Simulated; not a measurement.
The polonium ion Po+, 83 electrons, occupied as [Xe] 4f14 5d9 6s2 6p3 7s1 (not the ground configuration). All-electron calculation, Dirac Kohn-Sham, BLYP, spin-unpolarised, spherical densities, point nucleus; open shells are shared between the two j in proportion to 2j + 1. Program: a radial shooting solver on a logarithmic mesh with Libxc functionals.

Radial electron density D(r) = 4 pi r^2 rho(r):

```
   r/bohr * D(r) (the largest magnitude, 159, reaches the edge; | marks zero)
0.0005966 | *
0.0007001 |  *
0.0008216 |   *
0.0009641 |    *
 0.001141 |     *
 0.001338 |       *
 0.001571 |        *
 0.001843 |          *
 0.002163 |             *
 0.002538 |                *
 0.002979 |                   *
 0.003524 |                       *
 0.004135 |                           *
 0.004852 |                               *
 0.005694 |                                   *
 0.006682 |                                      *
 0.007842 |                                        *
 0.009203 |                                          *
  0.01089 |                                          *
  0.01277 |                                         *
  0.01499 |                                        *
  0.01759 |                                      *
  0.02065 |                                     *
  0.02423 |                                      *
  0.02843 |                                          *
  0.03363 |                                               *
  0.03947 |                                                   *
  0.04632 |                                                      *
  0.05435 |                                                     *
  0.06378 |                                                 *
  0.07485 |                                            *
  0.08784 |                                           *
   0.1039 |                                              *
   0.1219 |                                                  *
   0.1431 |                                                  *
   0.1679 |                                            *
   0.1971 |                                   *
   0.2312 |                             *
   0.2714 |                               *
    0.321 |                                  *
   0.3767 |                                 *
   0.4421 |                          *
   0.5188 |                  *
   0.6088 |            *
   0.7144 |         *
   0.8384 |        *
   0.9918 |      *
    1.164 |    *
    1.366 |   *
    1.603 | *
    1.881 | *
    2.207 |*
     2.59 |*
    3.064 *
    3.596 *
     4.22 *
    4.952 *
    5.811 *
    6.819 *
    8.002 *
    9.466 *
    11.11 *
    13.04 *
```

D(r) has 4 maxima, at r = 0.0104, 0.0478, 0.133, 0.340 bohr, and minima at 0.0205, 0.0851, 0.241 bohr, inside which lie 2.03, 11.02, 30.08 electrons.

Run time: the calculation behind this took 0.27 s of wall time on one thread of Arm Neoverse N1. The host was shared with other jobs.
